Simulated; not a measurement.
Species: the ytterbium ion Yb3+. Configuration: [Kr] 4d10 4f13 5s2 5p5.5 5d0.5 (fractional occupations, a model configuration).

Calculated with a radial shooting solver on a logarithmic mesh with Libxc functionals: scalar-relativistic Kohn-Sham, BLYP, spin-polarised, spherical densities, finite nucleus; open shells are filled with parallel spins first (spin-orbit coupling, left out, can overturn this in heavy ions); Fermi nuclear charge, rms radius 5.3108 fm.

Energy parts (eV):
part                      energy
total                 -382504.78
kinetic                416755.40
electron-nucleus      -939142.59
Hartree                147841.80
exchange-correlation    -7959.39

Orbitals (lengths in bohr, moments of r in powers of bohr):
| orbital | occ. | eigenvalue (eV) | <r^2> |
|---|---|---|---|
| 1s up | 1 | -61269.02 | 0.0005300 |
| 1s down | 1 | -61268.98 | 0.0005300 |
| 2s up | 1 | -10410.56 | 0.008211 |
| 2s down | 1 | -10410.51 | 0.008211 |
| 2p up | 3 | -9181.314 | 0.006713 |
| 2p down | 3 | -9181.256 | 0.006713 |
| 3s up | 1 | -2374.360 | 0.05370 |
| 3s down | 1 | -2373.867 | 0.05369 |
| 3p up | 3 | -2003.705 | 0.05421 |
| 3p down | 3 | -2003.207 | 0.05419 |
| 3d up | 5 | -1551.815 | 0.04511 |
| 3d down | 5 | -1551.420 | 0.04509 |
| 4s up | 1 | -495.9129 | 0.2685 |
| 4s down | 1 | -494.8934 | 0.2685 |
| 4p up | 3 | -374.1105 | 0.3050 |
| 4p down | 3 | -373.1104 | 0.3051 |
| 4d up | 5 | -213.6786 | 0.3624 |
| 4d down | 5 | -212.6840 | 0.3624 |
| 4f up | 7 | -37.8580 | 0.6930 |
| 4f down | 6 | -36.8291 | 0.6953 |
| 5s up | 1 | -87.4529 | 1.572 |
| 5s down | 1 | -86.4022 | 1.574 |
| 5p up | 3 | -58.6203 | 2.170 |
| 5p down | 2.5 | -57.5962 | 2.180 |
| 5d up | 0.5 | -26.2368 | 4.756 |
| 5d down | 0 | -25.4722 | 4.914 |

The highest occupied level is 5d up at -26.237 eV. The density falls to 0.001 e/bohr^3 at r = 3.24 bohr.

Run on one thread of a shared host, so times are rough (Intel(R) Xeon(R) Platinum 8259CL CPU @ 2.50GHz): 0.43 s of CPU time, 0.43 s wall, 17 iterations on 2213 mesh points.
